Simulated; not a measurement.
The numbers below are computed, except where a source is named.
The europium ion Eu35+, configuration [Ar] 3d10 (the NIST ground configuration). Code: a radial shooting solver on a logarithmic mesh with Libxc functionals. Model: scalar-relativistic Kohn-Sham, PBE, spin-polarised, spherical densities, finite nucleus; Fermi nuclear charge, rms radius 5.1115 fm.

Normalised radial functions P(r) = r R(r), r in bohr:

r             2p       3s       3p
0.001237  0.0152   0.2533   0.0076
0.001535  0.0220   0.3005   0.0110
0.001921  0.0322   0.3568   0.0161
0.002384  0.0467   0.4182   0.0234
0.002982  0.0685   0.4887   0.0343
0.003701  0.0989   0.5617   0.0495
0.004593  0.1426   0.6365   0.0713
0.005747  0.2074   0.7108   0.1036
0.007132  0.2960   0.7713   0.1477
0.008923  0.4245   0.8105   0.2113
0.01107   0.5944   0.8102   0.2951
0.01385   0.8305   0.7508   0.4105
0.0172    1.1259   0.6166   0.5528
0.02134   1.4920   0.3902   0.7251
0.0267    1.9382   0.0525   0.9259
0.03314   2.4050  -0.3550   1.1182
0.04146   2.8699  -0.8063   1.2721
0.05145   3.2171  -1.1711   1.3133
0.06437   3.3693  -1.3350   1.1642
0.07989   3.2338  -1.1508   0.7697
0.09915   2.7995  -0.5632   0.1148
0.124     2.1097   0.3923  -0.7529
0.154     1.3726   1.3931  -1.5755
0.1926    0.7200   2.1363  -2.1428
0.239     0.3053   2.2921  -2.2189
0.2991    0.0929   1.8665  -1.8113
0.3712    0.0207   1.1707  -1.1690
0.4606    0.0030   0.5477  -0.5756
0.5763    0.0002   0.1730  -0.1962
0.7153    0.0000   0.0371  -0.0464

2p: eigenvalue -8489.8 eV, 0 radial nodes, <r> = 0.0837 bohr, 90 % of the charge inside 0.136 bohr. 3s: eigenvalue -3074.8 eV, 2 radial nodes at r = 0.0275, 0.114 bohr, <r> = 0.245 bohr, 90 % of the charge inside 0.358 bohr. 3p: eigenvalue -2806.2 eV, 1 radial node at r = 0.102 bohr, <r> = 0.242 bohr, 90 % of the charge inside 0.361 bohr.

Cost: the calculation behind this took 0.12 s of wall time on one thread (processor not recorded).
